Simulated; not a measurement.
`BN(C)[SiH2]C` → `BN(C)C` + `[SiH2]` at 700 K and 1 bar (silylene formation by 1,1-elimination).

Gas-phase electronic energies from the program, PBE0-D4/def2-TZVP geometries. CCSD(T)/CBS is the MP2 limit (def2-TZVPP, def2-QZVPP) plus CCSD(T) − MP2 in def2-TZVPP, frozen cores. This one scheme is used for every species. One conformer a species, not always the lowest.

```json
{"species": "`BN(C)[SiH2]C`", "CCSD(T)/CBS energy (Eh)": "-450.75646", "H − E (kJ/mol)": "412.5", "S (J/(mol·K))": "509.0"}
{"species": "`BN(C)C`", "CCSD(T)/CBS energy (Eh)": "-160.43703", "H − E (kJ/mol)": "343.5", "S (J/(mol·K))": "394.2"}
{"species": "`[SiH2]`", "CCSD(T)/CBS energy (Eh)": "-290.19011", "H − E (kJ/mol)": "56.3", "S (J/(mol·K))": "240.4"}
```

H − E and S are ideal-gas, rigid-rotor, harmonic terms from PBE0-D4/def2-TZVP, for one conformer and one mirror image of each species. 1 Eh = 2625.50 kJ/mol, R = 8.31446 J/(mol·K).

By hand: ΔE, ΔH, ΔS and ΔG.

ΔE = (-160.43703) + (-290.19011) − (-450.75646) = 0.12932 Eh = 339.5 kJ/mol. Δ(H − E) = 343.5 + 56.3 − 412.5 = -12.7, so ΔH = 326.8 kJ/mol. ΔS = 394.2 + 240.4 − 509.0 = 125.6 J/(mol·K). ΔG = 326.8 − 700 × (125.6)/1000 = 238.9 kJ/mol.

By hand: the equilibrium constant, and the temperature at which ΔG would vanish if ΔH and ΔS stayed fixed.

log₁₀ K = −ΔG/(RT ln 10) = -17.8. ΔG = 0 at ΔH/ΔS = 2602 K, far beyond where these terms or the molecules hold.

The number of gas molecules changes by +1, which sets the sign of ΔS. A doubt of 5 kJ/mol in ΔE shifts log₁₀ K by 0.4 here. Other conformers and mirror images would add mixing entropy, several J/(mol·K) or more a flexible species. Modes under 60 cm⁻¹, often nearly free rotors, make the harmonic entropy too high. These are equilibria of isolated gas molecules and say nothing of rates. Largest T1 diagnostic: 0.014 (customary marks: 0.02 for closed shells, 0.045 for open ones).

Wall-clock times of runs on species here (3 to 15 atoms): CCSD(T)/def2-QZVPP single point, 2.1 s on 2 threads; PBE0-D4/def2-TZVP relaxation (3 runs), 1.3 to 36 s each on 2 to 4 threads; MP2/def2-QZVPP single point (2 runs), 32 to 55 s each on 2 to 4 threads; CCSD(T)/def2-TZVPP single point (3 runs), 0.35 s to 13 min each on 2 to 4 threads. The processor was Arm Neoverse V2 (where recorded). Some hosts were shared with other jobs. The program was a development build.
